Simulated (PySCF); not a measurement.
The vertical singlet excitations below were computed for one of the candidates. Theory: TDDFT CAM-B3LYP/def2-SVPD, vertical, gas phase, core orbitals frozen in the response (PySCF 2.14.0, density-fitted response routines). Geometries: GFN2-xTB, one conformer each.

```json
{"state": "S1", "ν̃ (cm⁻¹)": "46710", "f": "0.0004", "main configurations (H = HOMO, L = LUMO)": "H-1→L (85%)"}
{"state": "S2", "ν̃ (cm⁻¹)": "49010", "f": "0.0027", "main configurations (H = HOMO, L = LUMO)": "H-1→L+1 (85%)"}
{"state": "S3", "ν̃ (cm⁻¹)": "51370", "f": "0.023", "main configurations (H = HOMO, L = LUMO)": "H→L+1 (55%), H-2→L (35%)"}
{"state": "S4", "ν̃ (cm⁻¹)": "52920", "f": "0.088", "main configurations (H = HOMO, L = LUMO)": "H→L (89%), H→L+1 (9%)"}
{"state": "S5", "ν̃ (cm⁻¹)": "56370", "f": "0.309", "main configurations (H = HOMO, L = LUMO)": "H-2→L (50%), H→L+1 (24%), H-2→L+1 (19%)"}
{"state": "S6", "ν̃ (cm⁻¹)": "56810", "f": "0.0000", "main configurations (H = HOMO, L = LUMO)": "H→L+2 (86%)"}
{"state": "S7", "ν̃ (cm⁻¹)": "58550", "f": "0.443", "main configurations (H = HOMO, L = LUMO)": "H-2→L+1 (78%), H-2→L (9%), H→L+1 (8%)"}
{"state": "S8", "ν̃ (cm⁻¹)": "59130", "f": "0.0022", "main configurations (H = HOMO, L = LUMO)": "H-2→L+2 (72%), H-2→L+3 (9%)"}
```

Triplets computed (Tamm–Dancoff): 4.12, 4.18, 5.28 eV.

Orbital energies (eV): HOMO-3 -10.17, HOMO-2 -9.24, HOMO-1 -9.14, HOMO -8.82, LUMO 0.43, LUMO+1 0.70, LUMO+2 1.10.

Problem. Which candidate is it? All have the formula C5H10Si2.
A. `C=C1C=CC[Si@H]1[SiH3]`
B. `CC1=C[SiH2]C=C[SiH2]1`
C. `[SiH3]CC1=CC=C[SiH2]1`

Solution. B. Its S1, at 5.79 eV, is the highest among the candidates; the nearest of the others has S1 at 5.51 eV. S1 is HOMO-1→LUMO (85%). Löwdin shares by element: HOMO carbon 65% or more, silicon 8% or more (atoms not listed hold the other 28%); LUMO carbon 51% or more, silicon 18% (atoms not listed hold the other 32%). At the same level the other candidates give, for their lowest levels:
- `[SiH3]CC1=CC=C[SiH2]1`: 4.08 eV (f 0.116); 5.62 eV (f 0.000); 5.80 eV (f 0.000); 5.97 eV (f 0.003); 6.37 eV (f 0.002); T1 2.47 eV; HOMO -7.45, LUMO -0.30 eV
- `C=C1C=CC[Si@H]1[SiH3]`: 5.51 eV (f 0.368); 5.85 eV (f 0.017); 6.05 eV (f 0.004); 6.08 eV (f 0.017); 6.58 eV (f 0.006); T1 3.15 eV; HOMO -7.74, LUMO 0.25 eV

Cost: 3 timed runs behind this (TDDFT CAM-B3LYP/def2-SVPD; inputs of 17 atoms) needed 34 to 56 s of wall time each, on one thread of AMD EPYC 9R45 or Arm Neoverse V2 (where recorded). Some hosts were shared with other jobs.
